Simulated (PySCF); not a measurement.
One of the candidates below gave these computed data.

All candidates are C6H11N.

| technique | computed result |
| --- | --- |
| 13C NMR | chemical shifts (computed TMS as zero) by class: 137.2 (1 C), 78.0 (1 C), 50.8 (2 C), 30.1 (2 C) ppm [GIAO PBE/pcSseg-1] |
| Polarisability | 82.2 au [CAM-B3LYP/def2-SVPD] |
| Valence photoelectron | vertical ionisation energy: 7.26 eV [ΔSCF CAM-B3LYP/def2-SVPD] |
| 1H NMR | chemical shifts (computed TMS as zero) by class: 6.18 (1 H), 3.58 (1 H), 3.36 (1 H), 3.13 (4 H), 1.80 (4 H) ppm [GIAO PBE/pcSseg-1] |
| Couplings | largest of the computed one-bond spin–spin couplings (means over like bonds): 13C–1H +174.1, 13C–1H +166.2, 13C–1H +165.1, 13C–1H +144.3 (×4), 13C–1H +136.8 (×4), 13C–13C +84.7, 13C–13C +36.1 (×2), 13C–13C +31.9 Hz [B3LYP/pcJ-1, spin–dipole term left out] |
| Triplet | lowest triplet excitation (Tamm–Dancoff): 3.85 eV [TDA CAM-B3LYP/def2-SVPD] |
| NMR, other nuclei | isotropic shieldings of nuclei other than C and H, by class: 156 (1 N) ppm [GIAO PBE/pcSseg-1] |
| Rotational structure | rotational constants A, B, C: 6.071, 1.926, 1.541 GHz [PBE0-D3(BJ)/def2-SVP] |
| UV, first state | lowest singlet excitation: 5.20 eV (239 nm, f = 0.040) [TDDFT CAM-B3LYP/def2-SVPD] |
| Dipole | 2.19 D [CAM-B3LYP/def2-SVPD] |

The electronic properties come from PySCF, for the isolated species, density fitting. Levels stand in brackets. Isolated species at its PBE0-D3(BJ)/def2-SVP geometry (one conformer only). NMR classes are plain means over equivalent atoms (diastereotopic ones count apart unless rotation or inversion swaps them), as if these changed places fast.

Problem. Which candidate is it?
A. `C=CN1CCCC1`
B. `C1CC(N2CC2)C1`
C. `N=C1CCCCC1`
D. `C=CCN=C(C)C`

Solution. A. It is `C=CN1CCCC1`. Numbering: `[CH2:1]=[CH:2][N:3]1[CH2:4][CH2:5][CH2:6][CH2:7]1`. Its formula, C6H11N, gives 2 degrees of unsaturation: 1 ring and 1 π bond in the structure found. 6 carbons fall into 4 classes; from least to most shielded: vinylic carbon bearing nitrogen [C2] (137.2 ppm), terminal =CH2 carbon [C1] (78.0 ppm), ring sp3 carbon bound to nitrogen [C4/C7] (50.8 ppm, 2 C, up to 6.4 ppm apart in this geometry), ring CH2 carbon [C5/C6] (30.1 ppm, 2 C). Hydrogen classes from least to most shielded: 1 H on a vinylic carbon bearing nitrogen, C2 (6.18 ppm), 1 H on a terminal =CH2 carbon, C1 (3.58 ppm), 1 H on a terminal =CH2 carbon, C1 (3.36 ppm), 4 H on 2 like atoms (sp3 carbon bound to nitrogen), C4/C7 (3.13 ppm), 4 H on 2 ring CH2 carbons, C5/C6 (1.80 ppm). The other shieldings belong to: 156 ppm, enamine nitrogen [N3]. The couplings run between: +174.1 Hz, terminal =CH2 carbon [C1] and its hydrogen; +166.2 Hz, vinylic carbon bearing nitrogen [C2] and its hydrogen; +165.1 Hz, terminal =CH2 carbon [C1] and its hydrogen; +144.3 Hz, sp3 carbon bound to nitrogen [C4] and its hydrogen (with 3 like pairs); +136.8 Hz, ring CH2 carbon [C5] and its hydrogen (with 3 like pairs); +84.7 Hz, terminal =CH2 carbon [C1] and vinylic carbon bearing nitrogen [C2]; +36.1 Hz, sp3 carbon bound to nitrogen [C4] and ring CH2 carbon [C5] (with 1 like pair); +31.9 Hz, ring CH2 carbon [C5] and ring CH2 carbon [C6]. The first electron is taken from the HOMO, whose largest Löwdin shares are 0.32 on the enamine nitrogen, 0.30 on the terminal =CH2 carbon, 0.14 on the vinylic carbon bearing nitrogen and 0.04 on an sp3 carbon bound to nitrogen. The optimised geometry has point group C1 and is an asymmetric top.

The others, at the same levels:
- `C=CCN=C(C)C` fails: its computed static isotropic polarisability is 84.1 au (against 82.2 au) and smallest rotational constant is 1.107 GHz (against 1.541 GHz).
- `N=C1CCCCC1` fails: its computed lowest singlet excitation is 5.45 eV (227 nm, f = 0.002) (against 5.20 eV), vertical ionisation energy is 9.50 eV (against 7.26 eV) and lowest triplet excitation (Tamm–Dancoff) is 4.69 eV (against 3.85 eV).
- `C1CC(N2CC2)C1` fails: its computed lowest singlet excitation is 6.88 eV (180 nm, f = 0.042) (against 5.20 eV), vertical ionisation energy is 8.89 eV (against 7.26 eV) and lowest triplet excitation (Tamm–Dancoff) is 6.65 eV (against 3.85 eV).

Each candidate is one conformer, not necessarily the lowest. Dipoles, sizes and rotational constants follow the conformer. The torsions of the flexible species, by atom-mapped SMILES:
- `[CH2:1]=[CH:2][CH2:3][N:4]=[C:5]([CH3:6])[CH3:7]`: C1–C2–C3–N4 138°, C2–C3–N4–C5 -152°
- `[CH2:1]1[CH2:2][CH:3]([N:4]2[CH2:5][CH2:6]2)[CH2:7]1`: C2–C3–N4–C5 93°

The conformers of `C=CN1CCCC1` and `N=C1CCCCC1` aren't listed.

Wall times with 18 atoms in the input: PBE/pcSseg-1 NMR shielding, 28 s; B3LYP/pcJ-1 indirect spin-spin coupling, 72 s; PBE0-D3(BJ)/def2-SVP geometry optimisation (2 runs), 43 s to 2 min each; TDDFT CAM-B3LYP/def2-SVPD (4 runs), 75 s to 2.7 min each. They ran on one thread (processor not recorded). Each time covers all that its run computed.
